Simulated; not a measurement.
The gradient vanishes at this geometry of InI2.

```xyz
3

In     0.0000     0.0000     0.0000
I      0.0000     0.0000     2.8236
I      0.0000     0.0000    -2.8236
```
Charge 0, spin multiplicity 2.

Problem. A frequency calculation with PBE-D3(BJ)/def2-TZVP with def2 ECPs, unrestricted as run follows. What does it show?

Solution. Saddle of order 2, 40i, 40i cm⁻¹. Modes (cm⁻¹): 40i, 40i, 108, 171. The lowest imaginary mode moves mainly In1, I2, I3. Stepping along it and relaxing lowers the energy by 0.185 eV: the bonds are kept, in a shape that is bent, 124° (that point against this one: I–In 2.75 against 2.82 Å; the I–In–I angle smaller by 56°), and the point group is then C2v (minimum). The finite-difference Hessian keeps the D3 coordination weights fixed. At the final point <S²> = 0.75. Spin–orbit coupling is left out, which matters for heavy atoms.
